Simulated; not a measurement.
All-electron atom: Ds in [Rn] 5f14 6d9 7s1 (a chosen configuration; the ground configuration is not known). Calculated with a radial shooting solver on a logarithmic mesh with Libxc functionals: scalar-relativistic Kohn-Sham, LDA (Slater exchange, VWN5 correlation), spin-polarised, spherical densities, finite nucleus; open shells are filled with parallel spins first (spin-orbit coupling, left out, can overturn this in heavy ions); Fermi nuclear charge, rms radius 6.05 fm (estimated from 0.836 A^(1/3) + 0.57 fm); hard spherical wall at 2.5 bohr.

Unscreened Slater integrals over Kohn-Sham orbitals (eV). They are taken over the spin-up orbitals. Empty in this configuration: 6f.

\begin{tabular}{lr}
integral & value \\ \hline
F0(7s,7s) & 15.347 \\
F0(7s,6d) & 15.958 \\
G2(7s,6d) & 5.6519 \\
F0(7s,5f) & 18.744 \\
G3(7s,5f) & 1.7172 \\
F0(7s,6p) & 16.858 \\
G1(7s,6p) & 3.1077 \\
F0(7s,6f) & 15.405 \\
G3(7s,6f) & 6.6626 \\
F0(6d,6d) & 16.948 \\
F2(6d,6d) & 9.8583 \\
F4(6d,6d) & 6.9620 \\
F0(6d,5f) & 20.040 \\
F2(6d,5f) & 6.8312 \\
F4(6d,5f) & 3.5893 \\
G1(6d,5f) & 2.6197 \\
G3(6d,5f) & 2.3498 \\
G5(6d,5f) & 1.8932 \\
F0(6d,6p) & 18.138 \\
F2(6d,6p) & 9.8351 \\
G1(6d,6p) & 11.416 \\
G3(6d,6p) & 7.4271 \\
F0(6d,6f) & 16.083 \\
F2(6d,6f) & 8.9357 \\
F4(6d,6f) & 6.2303 \\
G1(6d,6f) & 9.8465 \\
G3(6d,6f) & 6.7150 \\
G5(6d,6f) & 5.0984 \\
F0(5f,5f) & 32.147 \\
F2(5f,5f) & 16.277 \\
F4(5f,5f) & 10.806 \\
F6(5f,5f) & 8.0118 \\
F0(5f,6p) & 23.237 \\
F2(5f,6p) & 9.4758 \\
G2(5f,6p) & 4.8058 \\
G4(5f,6p) & 3.7727 \\
F0(5f,6f) & 18.815 \\
F2(5f,6f) & 5.8171 \\
F4(5f,6f) & 2.9660 \\
F6(5f,6f) & 1.9364 \\
G0(5f,6f) & 1.7286 \\
G2(5f,6f) & 2.1635 \\
G4(5f,6f) & 1.7923 \\
G6(5f,6f) & 1.4515 \\
F0(6p,6p) & 20.001 \\
F2(6p,6p) & 11.134 \\
F0(6p,6f) & 16.959 \\
F2(6p,6f) & 8.1462 \\
G2(6p,6f) & 5.1862 \\
G4(6p,6f) & 3.8468 \\
F0(6f,6f) & 15.511 \\
F2(6f,6f) & 8.8908 \\
F4(6f,6f) & 6.4780 \\
F6(6f,6f) & 5.0968 \\
\end{tabular}

Derived for the open shells (J is the average intra-shell exchange parameter used in DFT+U). 6d: Racah B = F2/49 - 5 F4/441 = 0.1223 eV, C = 35 F4/441 = 0.5525 eV, C/B = 4.52, F4/F2 = 0.706, J = (F2 + F4)/14 = 1.201 eV.

Timing: the run behind this took 0.44 s of wall time on one thread (processor not recorded).
